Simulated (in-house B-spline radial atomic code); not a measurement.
Checks on a self-consistent run for Db³²⁺, [Xe] 4f14 5d5. Computed with a radial B-spline atomic code at the basis-set limit: Dirac-Hartree-Fock, average of configuration, Fermi nucleus of rms radius 5.95995 fm.

```
orbital  q       ε (Eh)    <1/r>         <r²>  small-component weight
  1s1/2  2  -5990.56227  159.103  0.000175787                 0.17484
  2s1/2  2  -1217.01615  41.6499   0.00252655                 0.04243
  2p1/2  2  -1180.03370  41.7868   0.00167857                0.042776
  2p3/2  4   -901.55681  26.6006   0.00282736                0.033833
  3s1/2  2   -349.48663   14.856    0.0164739                0.014851
  3p1/2  2   -332.38584  14.7956    0.0145706                0.014854
  3p3/2  4   -265.39141  10.7707    0.0204991                0.012241
  3d3/2  4   -239.24658  10.6479    0.0151579                0.012088
  3d5/2  6   -226.99118  9.96557    0.0166898                0.011495
  4s1/2  2   -122.43793  6.37633    0.0739515               0.0056915
  4p1/2  2   -114.32548  6.27695    0.0724328               0.0056021
  4p3/2  4    -95.31370  4.94057    0.0956991               0.0046691
  4d3/2  4    -82.68102  4.76291    0.0918949               0.0044253
  4d5/2  6    -79.37244  4.52303    0.0987123               0.0042079
  4f5/2  6    -62.87139  4.29806    0.0855988                0.003851
  4f7/2  8    -61.92759  4.20866    0.0885728               0.0037607
  5s1/2  2    -53.80546  3.03265     0.275277               0.0022105
  5p1/2  2    -50.02757  2.94946     0.284378               0.0021364
  5p3/2  4    -44.14692  2.47027     0.356349               0.0018312
  5d3/2  2    -38.62891  2.33177     0.383212               0.0016823
  5d5/2  3    -37.65215  2.24415     0.405032               0.0016143
```

Electron-electron repulsion V_ee = 11020.2864 hartree.

(1) What total energy follows from the eigenvalues?

(2) Does the Dirac virial theorem hold?

(3) What diamagnetic shielding (Lamb formula) and susceptibility (Langevin formula) do the radii give?

Answers

(1) The eigenvalues count the repulsion twice, so E = Σqε - V_ee = -28234.553 - 11020.286 = -39254.839 hartree; the run printed -39254.839.

(2) For a point nucleus E = -2c²Σq·w, with w the small-component weight. Here Σq·w = 1.0427 and c = 137.0360, so the ratio E/(-2c²Σq·w) is 1.002346; the finite nucleus accounts for the departure from 1.

(3) σ = (α²/3)Σq<1/r> = 980.211/(3·137.036²) = 17399 ppm, and χ = -0.79199×10⁻⁶·Σq<r²> = -6.105×10⁻⁶ cm³/mol with Σq<r²> = 7.7087 bohr². Both are non-relativistic formulas without the paramagnetism of open shells; for so heavy an element the full relativistic shielding is larger by tens of per cent and can be twice as large.

The run behind this took 1.5 s of wall time on one thread (processor not recorded).
